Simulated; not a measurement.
`[F][Zn][CH2]Cl` + H₂ → `Cl[CH2][ZnH]` + H–F at 400 K and 1 bar (hydrogenolysis of a Zn–F bond).

Isolated molecules relaxed with PBE0-D4/def2-TZVP; ΔE leaves out vibrations. CCSD(T)/CBS is the MP2 limit (def2-TZVPP, def2-QZVPP) plus CCSD(T) − MP2 in def2-TZVPP, frozen cores. This one scheme is used for every species. Scalar relativity is left out up to krypton. One conformer a species, not always the lowest.

```
         species  CCSD(T)/CBS energy (Eh)  H − E (kJ/mol)  S (J/(mol·K))
`[F][Zn][CH2]Cl`              -2377.23406           102.8          347.7
              H₂                 -1.17544            38.0          139.0
  `Cl[CH2][ZnH]`              -2277.98947           110.2          321.6
             H–F               -100.39570            36.5          182.2
```

H − E and S are ideal-gas, rigid-rotor, harmonic terms from PBE0-D4/def2-TZVP, for one conformer and one mirror image of each species. The MP2-based limit puts H₂ 0.8 mEh under its directly extrapolated value; such offsets cancel only in part. 1 Eh = 2625.50 kJ/mol, R = 8.31446 J/(mol·K).

Task: By hand: ΔE, ΔH, ΔS and ΔG.

Result: ΔE = (-2277.98947) + (-100.39570) − (-2377.23406) − (-1.17544) = 0.02433 Eh = 63.9 kJ/mol. Δ(H − E) = 110.2 + 36.5 − 102.8 − 38.0 = 5.9, so ΔH = 69.8 kJ/mol. ΔS = 321.6 + 182.2 − 347.7 − 139.0 = 17.1 J/(mol·K). ΔG = 69.8 − 400 × (17.1)/1000 = 63.0 kJ/mol.

Task: By hand: the equilibrium constant, and the temperature at which ΔG would vanish if ΔH and ΔS stayed fixed.

Result: log₁₀ K = −ΔG/(RT ln 10) = -8.2. ΔG = 0 at ΔH/ΔS = 4082 K, far beyond where these terms or the molecules hold.

ΔH outweighs TΔS. A doubt of 5 kJ/mol in ΔE shifts log₁₀ K by 0.7 here. Other conformers and mirror images would add mixing entropy, several J/(mol·K) or more a flexible species. These are equilibria of isolated gas molecules and say nothing of rates. Largest T1 diagnostic: 0.015 (customary marks: 0.02 for closed shells, 0.045 for open ones).

Wall times of runs on species here (2 to 6 atoms): CCSD(T)/def2-TZVPP single point (2 runs), 0.1 to 0.25 s each on 2 threads; CCSD(T)/def2-QZVPP single point (2 runs), 0.15 to 0.75 s each on 2 threads; PBE0-D4/def2-TZVPP single point (4 runs), 0.05 to 2.5 s each on 2 to 4 threads; PBE0-D4/def2-TZVP relaxation (4 runs), 0.15 to 14 s each on 2 to 4 threads; PBE0-D4/def2-TZVP vibrational analysis (4 runs), 0.15 to 62 s each on 2 to 4 threads. They ran on Arm Neoverse V1 or Arm Neoverse V2 (where recorded). Some hosts were shared, so the times are rough. The program was a development build.
